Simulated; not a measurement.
Reactions of C₃H₈Se, SMILES `CC[Se]C`.

Isolated molecules relaxed with PBE0-D4/def2-TZVP; ΔE leaves out vibrations. CCSD(T)/CBS adds triple-zeta CCSD(T) − MP2 to the extrapolated MP2 energy (def2 sets, frozen cores). This one scheme is used for every species. DFT in def2-TZVPP. def2 core potentials past Kr. For Ga, Ge, Sb, Se outer-core shells are correlated without core-valence functions, which leaves a few kJ/mol of doubt a bond. Scalar relativity is left out up to krypton. One conformer a species, not always the lowest.

```
                                                             reaction  ωB97M-V (kcal/mol)  PBE0-D4 (kcal/mol)
                                  `CC[Se]C` + BH₃ → `B[Se]C` + ethane               -34.4               -36.4
                  `CC[Se]C` + `[F][GeH3]` → `C[Se][GeH2][F]` + ethane               -25.2               -26.1
                     `CC[Se]C` + `CNN` → `CN(C)N` + dimethyl selenide                 2.4                 2.7
               `CC[Se]C` + `[CH3][GaH2]` → `[CH3][GaH][Se]C` + ethane               -36.8               -38.2
                              `CC[Se]C` + CH₃NH₂ → `C[Se]CN` + ethane                -3.5                -4.1
        `CC[Se]C` + `[OH][SbH][SiH3]` → `C[O][SbH][SiH3]` + `CC[SeH]`                12.4                12.5
`CC[Se]C` + `Cl[SiH2][NH][GeH3]` → `CC[N]([GeH3])[SiH2]Cl` + `C[SeH]`                 7.2                 7.1
                           `CC[Se]C` + `CCCl` → `CCC(C)Cl` + `C[SeH]`                -3.2                -2.6
               `CC[Se]C` + `N[SiH](S)Cl` → `CS[SiH](N)Cl` + `CC[SeH]`                 2.6                 2.4
                       `CC[Se]C` + `OBF` → `COBF` + dimethyl selenide                12.5                12.8
```

Task: Give the CCSD(T)/CBS values in the same order. (Best estimate.)

Result: the program gave: -34.6, -25.0, 2.9, -38.0, -2.9, 13.2, 7.7, -2.6, 3.0, 13.6 kcal/mol.

Largest T1 diagnostic: 0.014, for `[OH][SbH][SiH3]`.

Wall times of runs on species here (4 to 16 atoms): PBE0-D4/def2-TZVPP single point (25 runs), 0.45 to 4.3 s each on 2 to 4 threads, plus one NVIDIA H100 GPU for one of the runs; PBE0-D4/def2-TZVP vibrational analysis (23 runs), 3.5 s to 3.6 min each on 2 to 4 threads, plus one NVIDIA H100 GPU for one of the runs. They ran on various AMD EPYC, Arm Neoverse and Intel Xeon processors (where recorded). Some hosts and some GPUs were shared, so the times are rough. The program was a development build.
